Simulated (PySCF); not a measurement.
Members of one series of related molecules.

All values: PBE0/pcSseg-1 (PySCF) at GFN2-xTB geometries, gas phase, one conformer each.

(1) Rank by the highest Hirshfeld charge on any atom, highest value first.
A. `[Si](C)(OC)(Cl)OC`
B. `CO[Si](C)(CC#N)OC`
C. `CC[Si](C)(OC)OC`
D. `CO[Si](C)(OC)S[SiH3]`

(2) Rank by LUMO energy, lowest first.
A. `C[Si](OC)(C(=O)OC)OC`
B. `CO[Si](C)(CC#N)OC`
C. `CO[Si](C)(OC)C(F)F`
D. `CO[Si](C)(OC)S[SiH3]`
E. `CO[Si](C)(Cl)OC`

Results:

(1) B (+0.503 e), C (+0.487 e), A (+0.476 e), D (+0.458 e).

(2) A (-0.29 eV), D (0.33 eV), B (0.83 eV), C (1.03 eV), E (1.26 eV).

All values together:

| SMILES | formula | μ (D) | HOMO (eV) | LUMO (eV) | lowest IAO charge (e) | highest IAO charge (e) | lowest Hirshfeld charge (e) | highest Hirshfeld charge (e) |
| --- | --- | --- | --- | --- | --- | --- | --- | --- |
| CO[Si](C)(OC)S[SiH3] | C3H12O2SSi2 | 2.62 | -7.07 | 0.33 | -0.760 (C) | +1.357 (Si) | -0.231 (O) | +0.458 (Si) |
| CO[Si](C)(CC#N)OC | C5H11NO2Si | 3.76 | -7.99 | 0.83 | -0.767 (C) | +1.470 (Si) | -0.245 (N) | +0.503 (Si) |
| CO[Si](C)(Cl)OC | C3H9ClO2Si | 1.37 | -8.38 | 1.26 | -0.755 (C) | +1.423 (Si) | -0.232 (O) | +0.476 (Si) |
| CC[Si](C)(OC)OC | C5H14O2Si | 1.50 | -7.44 | 1.13 | -0.764 (C) | +1.435 (Si) | -0.232 (O) | +0.487 (Si) |
| COC(=O)[Si](C)(OC)OC | C5H12O4Si | 1.28 | -7.25 | -0.29 | -0.755 (C) | +1.415 (Si) | -0.255 (O) | +0.482 (Si) |
| CO[Si](C)(OC)C(F)F | C4H10F2O2Si | 2.78 | -7.72 | 1.03 | -0.768 (C) | +1.433 (Si) | -0.231 (O) | +0.478 (Si) |
| CO[Si](C)(CF)OC | C4H11FO2Si | 1.82 | -7.59 | 1.07 | -0.767 (C) | +1.444 (Si) | -0.234 (O) | +0.484 (Si) |

Conformers: `[CH3:1][O:2][Si:3]([CH3:4])([O:5][CH3:6])[S:7][SiH3:8]` with C1–O2–Si3–C4 -64°, O2–Si3–O5–C6 168°, O2–Si3–S7–Si8 6°; `[CH3:1][O:2][Si:3]([CH3:4])([CH2:5][C:6]#[N:7])[O:8][CH3:9]` with C1–O2–Si3–C4 65°, O2–Si3–C5–C6 173°, O2–Si3–O8–C9 -178°; `[CH3:1][O:2][Si:3]([CH3:4])([Cl:5])[O:6][CH3:7]` with C1–O2–Si3–C4 -178°, O2–Si3–O6–C7 172°; `[CH3:1][CH2:2][Si:3]([CH3:4])([O:5][CH3:6])[O:7][CH3:8]` with C1–C2–Si3–C4 -178°, C2–Si3–O5–C6 -171°, C2–Si3–O7–C8 -63°; `[CH3:1][O:2][C:3](=[O:4])[Si:5]([CH3:6])([O:7][CH3:8])[O:9][CH3:10]` with C1–O2–C3–O4 -1°, O2–C3–Si5–C6 -115°, C3–Si5–O7–C8 58°, C3–Si5–O9–C10 57°; `[CH3:1][O:2][Si:3]([CH3:4])([O:5][CH3:6])[CH:7]([F:8])[F:9]` with C1–O2–Si3–C4 71°, O2–Si3–O5–C6 -170°, O2–Si3–C7–F8 -139°; `[CH3:1][O:2][Si:3]([CH3:4])([CH2:5][F:6])[O:7][CH3:8]` with C1–O2–Si3–C4 -58°, O2–Si3–C5–F6 -61°, O2–Si3–O7–C8 59°.

Time and hardware: 7 timed runs behind this (PBE0/pcSseg-1 NMR shielding; inputs of 16 to 22 atoms) took 18 s to 2.5 min of wall time each (median 52 s), on one thread of various Arm Neoverse and Intel Xeon processors. The hosts were shared with other jobs, which can slow a run.
